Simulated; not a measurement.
Values are calculated unless marked as measured or tabulated.
Species: Cs3+. Configuration: [Kr] 4d10 5s2 5p3 6s1 (not the ground configuration).

Level of theory: scalar-relativistic Kohn-Sham, LDA (Slater exchange, Perdew-Wang correlation), spin-polarised, spherical densities, point nucleus; open shells are filled with parallel spins first (spin-orbit coupling, left out, can overturn this in heavy ions) (a radial shooting solver on a logarithmic mesh with Libxc functionals).

Energy parts (hartree):
| part | energy |
|---|---|
| total | -7777.8520 |
| kinetic | 8193.2948 |
| electron-nucleus | -18762.7429 |
| Hartree | 2976.3466 |
| exchange-correlation | -184.7505 |

Orbitals (lengths in bohr, moments of r in powers of bohr; <r^-3> diverges for s and p1/2):
orbital,occ.,eigenvalue (hartree),<r^-3>
1s up,1,-1315.541,-
1s down,1,-1315.534,-
2s up,1,-207.4974,-
2s down,1,-207.4930,-
2p up,3,-186.3709,6581
2p down,3,-186.3649,6581
3s up,1,-44.15150,-
3s down,1,-44.14473,-
3p up,3,-37.35187,1282
3p down,3,-37.34455,1282
3d up,5,-27.34309,176.6
3d down,5,-27.33619,176.6
4s up,1,-9.36612,-
4s down,1,-9.35176,-
4p up,3,-7.18759,264.8
4p down,3,-7.17167,265.2
4d up,5,-4.01459,28.77
4d down,5,-3.99200,28.98
5s up,1,-2.18177,-
5s down,1,-2.08572,-
5p up,3,-1.63309,41.13
5p down,0,-1.53305,41.41
6s up,1,-0.79915,-
6s down,0,-0.74140,-

The highest occupied level is 6s up at -21.746 eV. The configuration is held as typed, so some empty levels lie below it. The density falls to 0.001 e/bohr^3 at r = 4.42 bohr. Spin moment in Bohr magnetons: 4.

The run behind this needed 0.35 s of wall time on one thread (processor not recorded).
